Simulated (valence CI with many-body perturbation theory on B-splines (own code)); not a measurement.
**E1 line list for Th LXXVII**

Computed by relativistic CI+MBPT: four valence electrons over a frozen Dirac-Fock core [Ne], a basis of 11 s, 11 p, 10 d, 8 f, 5 g, 2 h functions for each j, with the one-electron correlation potential Σ1 (screened to all orders), the two-electron term Σ2, the three-electron term Σ3, Breit, model QED; selected single and double excitations, second order for the rest, scaled by the run's own slope (own B-spline code, finite nucleus).

The last digits are not significant, and no measured levels were compared; by estimate large intervals hold to a few tenths of a per cent, small ones and those within an open d or f shell to about a per cent. Among the levels kept, up to 600 cm⁻¹ of a level comes from second order outside the variational space, and about a tenth of that is noise between levels of different J, which matters for small intervals.

Lines 151 to 200 of 552 in falling wavelength, among levels below 3729.0 eV, chosen from the strongest by gf and those to the six lowest levels. Wavelengths and rates use the calculated energies. Electric multipoles are in the length gauge, E1 and E2 with the static RPA response of the core. Weak lines are less certain than strong ones. Lines between different terms over intervals too small for the method are left out, as are lines whose strength nearly cancels. The highest levels of a list are the least certain.

Levels are named by their leading jj configuration (3d3/2^4 stands for four electrons in 3d with j = 3/2), which in mixed levels can hold well under half, so a name can repeat and another be missing. Letters in brackets count levels of one name in rising energy.

```
λ vac (nm)                           Upper                           Lower   A (s⁻¹)  S (a.u.)
     2.441          (3s^2 3d3/2 3d5/2) J=2          (3s^2 3p3/2 3d3/2) J=1  5.69e+11  2.04e-02
     2.439       (3p1/2^2 3d3/2 3d5/2) J=4       (3p1/2^2 3p3/2 3d3/2) J=3  4.53e+11  2.92e-02
     2.438      (3s 3p1/2 3d5/2^2) J=3 [a]  (3s 3p1/2 3p3/2 3d5/2) J=2 [b]  1.61e+11  8.05e-03
     2.437       (3p1/2^2 3d3/2 3d5/2) J=1       (3p1/2^2 3p3/2 3d3/2) J=1  2.89e+11  6.20e-03
     2.437          (3s^2 3p1/2 3d5/2) J=2          (3s^2 3p1/2 3p3/2) J=1  7.92e+11  2.83e-02
     2.437      (3s 3p3/2^2 3d5/2) J=3 [b]                (3s 3p3/2^3) J=2  2.02e+11  1.01e-02
     2.436          (3s 3p1/2^2 3d5/2) J=3          (3s 3p1/2^2 3p3/2) J=2  6.34e+11  3.17e-02
     2.434      (3s 3p3/2^2 3d5/2) J=2 [a]                (3s 3p3/2^3) J=2  1.10e+12  3.93e-02
     2.433  (3s 3p1/2 3p3/2 3d5/2) J=1 [c]      (3s 3p1/2 3p3/2^2) J=1 [a]  6.27e+11  1.34e-02
     2.432       (3p1/2^2 3p3/2 3d5/2) J=3           (3p1/2^2 3p3/2^2) J=2  8.45e+11  4.20e-02
     2.430          (3s 3p1/2 3d5/2^2) J=0  (3s 3p1/2 3p3/2 3d5/2) J=1 [b]  9.61e+11  6.81e-03
     2.430  (3s 3p1/2 3p3/2 3d5/2) J=2 [b]          (3s 3p1/2 3p3/2^2) J=3  1.98e+11  7.02e-03
     2.429  (3s 3p1/2 3d3/2 3d5/2) J=4 [a]  (3s 3p1/2 3p3/2 3d3/2) J=3 [a]  5.59e+11  3.56e-02
     2.429  (3s 3p1/2 3p3/2 3d5/2) J=2 [c]      (3s 3p1/2 3p3/2^2) J=1 [a]  8.10e+11  2.87e-02
     2.423           (3p1/2^2 3d5/2^2) J=2  (3s 3p1/2 3d3/2 3d5/2) J=2 [b]  3.63e+11  1.28e-02
     2.422      (3s 3p1/2 3d5/2^2) J=2 [a]  (3s 3p1/2 3p3/2 3d5/2) J=3 [a]  2.26e+11  7.92e-03
     2.422  (3s 3p1/2 3p3/2 3d5/2) J=3 [a]      (3s 3p1/2 3p3/2^2) J=2 [a]  9.88e+11  4.85e-02
     2.422  (3s 3p1/2 3d3/2 3d5/2) J=2 [d]  (3s 3p1/2 3p3/2 3d3/2) J=1 [b]  5.04e+11  1.77e-02
     2.421  (3s 3p1/2 3d3/2 3d5/2) J=3 [a]  (3s 3p1/2 3p3/2 3d3/2) J=2 [a]  6.83e+11  3.35e-02
     2.419      (3s 3p1/2 3d3/2 3d5/2) J=5      (3s 3p1/2 3p3/2 3d3/2) J=4  7.05e+11  5.42e-02
     2.418          (3s^2 3d3/2 3d5/2) J=1          (3s^2 3p3/2 3d3/2) J=0  4.42e+11  9.25e-03
     2.416      (3s 3p1/2 3d5/2^2) J=3 [a]  (3s 3p1/2 3p3/2 3d5/2) J=4 [b]  1.36e+11  6.64e-03
     2.415  (3s 3p1/2 3p3/2 3d5/2) J=2 [c]      (3s 3p1/2 3p3/2^2) J=2 [b]  3.05e+11  1.06e-02
     2.414          (3s^2 3d3/2 3d5/2) J=1          (3s^2 3p3/2 3d3/2) J=1  4.10e+11  8.54e-03
     2.414  (3s 3p1/2 3p3/2 3d5/2) J=3 [d]      (3s 3p1/2 3p3/2^2) J=2 [b]  9.65e+11  4.69e-02
     2.413  (3s 3p1/2 3d3/2 3d5/2) J=4 [c]  (3s 3p1/2 3p3/2 3d3/2) J=3 [c]  3.02e+11  1.89e-02
     2.413  (3s 3p1/2 3p3/2 3d5/2) J=1 [b]          (3s 3p1/2 3p3/2^2) J=0  4.98e+11  1.04e-02
     2.411      (3s 3p3/2^2 3d5/2) J=2 [c]                (3s 3p3/2^3) J=1  1.63e+12  5.63e-02
     2.410  (3s 3p1/2 3d3/2 3d5/2) J=2 [a]  (3s 3p1/2 3p3/2 3d3/2) J=2 [a]  3.08e+11  1.06e-02
     2.403  (3s 3p1/2 3d3/2 3d5/2) J=1 [a]  (3s 3p1/2 3p3/2 3d3/2) J=1 [a]  3.82e+11  7.84e-03
     2.402  (3s 3p1/2 3d3/2 3d5/2) J=4 [b]      (3s 3p1/2 3p3/2 3d3/2) J=4  1.17e+11  7.23e-03
     2.401       (3p1/2^2 3d3/2 3d5/2) J=3      (3s 3p1/2 3d3/2^2) J=2 [a]  2.99e+11  1.43e-02
     2.400      (3s 3p1/2 3d5/2^2) J=1 [b]  (3s 3p1/2 3p3/2 3d5/2) J=2 [c]  3.74e+11  7.65e-03
     2.397      (3s 3p1/2 3d5/2^2) J=1 [b]  (3s 3p1/2 3p3/2 3d5/2) J=1 [c]  3.86e+11  7.88e-03
     2.396           (3p1/2^2 3d5/2^2) J=4  (3s 3p1/2 3d3/2 3d5/2) J=3 [a]  1.36e+11  8.29e-03
     2.394       (3p1/2^2 3d3/2 3d5/2) J=1       (3p1/2^2 3p3/2 3d3/2) J=0  2.96e+11  6.01e-03
     2.394          (3s^2 3d3/2 3d5/2) J=4          (3s^2 3p3/2 3d3/2) J=3  8.65e+11  5.27e-02
     2.392      (3s 3p1/2 3d5/2^2) J=3 [a]  (3s 3p1/2 3p3/2 3d5/2) J=3 [b]  7.41e+11  3.51e-02
     2.391          (3s^2 3p3/2 3d5/2) J=3              (3s^2 3p3/2^2) J=2  1.52e+12  7.19e-02
     2.391           (3p1/2^2 3d5/2^2) J=0       (3p1/2^2 3p3/2 3d5/2) J=1  1.25e+12  8.46e-03
     2.389  (3s 3p1/2 3d3/2 3d5/2) J=1 [a]  (3s 3p1/2 3p3/2 3d3/2) J=0 [a]  4.56e+11  9.20e-03
     2.388              (3s^2 3d5/2^2) J=0          (3s^2 3p3/2 3d5/2) J=1  2.03e+12  1.36e-02
     2.382           (3p1/2^2 3d5/2^2) J=4       (3p1/2^2 3p3/2 3d5/2) J=4  2.72e+11  1.63e-02
     2.380      (3s 3p1/2 3d5/2^2) J=2 [b]  (3s 3p1/2 3p3/2 3d5/2) J=2 [b]  4.89e+11  1.63e-02
     2.377  (3s 3p1/2 3d3/2 3d5/2) J=2 [b]  (3s 3p1/2 3p3/2 3d3/2) J=1 [a]  2.76e+11  9.14e-03
     2.373  (3s 3p1/2 3p3/2 3d5/2) J=4 [c]          (3s 3p1/2 3p3/2^2) J=3  6.37e+11  3.78e-02
     2.368      (3s 3p1/2 3d5/2^2) J=2 [a]  (3s 3p1/2 3p3/2 3d5/2) J=2 [a]  1.02e+12  3.35e-02
     2.367          (3s 3p1/2 3d5/2^2) J=5      (3s 3p1/2 3p3/2 3d5/2) J=5  3.93e+11  2.83e-02
     2.366  (3s 3p1/2 3d3/2 3d5/2) J=4 [c]  (3s 3p1/2 3p3/2 3d3/2) J=3 [b]  4.79e+11  2.82e-02
     2.364              (3s^2 3d5/2^2) J=2          (3s^2 3p3/2 3d5/2) J=2  1.17e+12  3.81e-02
```

The calculation behind this took 3.5 min on one thread of Arm Neoverse N1. The host was shared, so the time is rough.
